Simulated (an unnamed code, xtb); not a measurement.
## Isomers of BBrClH3OSi in order of energy

5 gas-phase structures of BBrClH3OSi, found in a search over its isomers (lower ones may exist). Each was relaxed with GFN2-xTB; where two conformers were screened, the lower at r2SCAN-D4/def2-SVP is listed:

A. `Cl/[SiH]=[O+]/[BH2-]Br`, a singlet
B. `Cl[SiH2]OBBr`, a singlet
C. `[SiH3]OB(Cl)Br`, a singlet
D. `BO[Si@H](Cl)Br`, a singlet
E. `ClBO[SiH2]Br`, a singlet

**Question.** Which do you expect lowest at r2SCAN-D4/def2-SVP, and how would the others follow?

**Answer.** Calculated order at r2SCAN-D4/def2-SVP: E (0.0), B (2.1), D (2.6), C (3.5), A (57.4) kcal/mol. Less than 1 kcal/mol parts B and D; D and C, so the order within those pairs means little.

Energies above the lowest of each column, in kcal/mol; the last columns are at B3LYP-D3(BJ)/def2-SVP geometries and were run for some of them only (a dash: not run or not comparable):

| structure | GFN2-xTB | HF/STO-3G | r2SCAN-D4/def2-SVP | B3LYP-D3(BJ)/def2-SVP | CCSD(T)/def2-SVP + ΔMP2/def2-TZVPP |
| --- | --- | --- | --- | --- | --- |
| E | 2.0 | 0.4 | 0.0 | 0.0 | 0.0 |
| B | 0.0 | 0.0 | 2.1 | 1.8 | 0.5 |
| D | 4.8 | 5.4 | 2.6 | 2.7 | – |
| C | 10.3 | 0.3 | 3.5 | 3.3 | – |
| A | 28.8 | 79.4 | 57.4 | – | – |

CCSD(T)/def2-SVP + ΔMP2/def2-TZVPP has B and E within 1 kcal/mol of each other at the bottom, and every level picks one of them. Some further structures that were screened fall inside this span and aren't listed. Flexible structures stand in one conformer each, not always the lowest. Frequencies (B3LYP-D3(BJ)/def2-SVP) were run for B, E alone. ΔMP2 is the change of the MP2 energy from the smaller to the larger basis.

Over these structures GFN2-xTB departs from r2SCAN-D4/def2-SVP by 9.8 kcal/mol on average once a common shift is removed. The r2SCAN-D4/def2-SVP energy: about 2.2 s on a shared host (unnamed code).

Hardware used for the timed runs behind this: 2 threads of Arm Neoverse V1. The machines were shared with other jobs. The unnamed code was a development build.
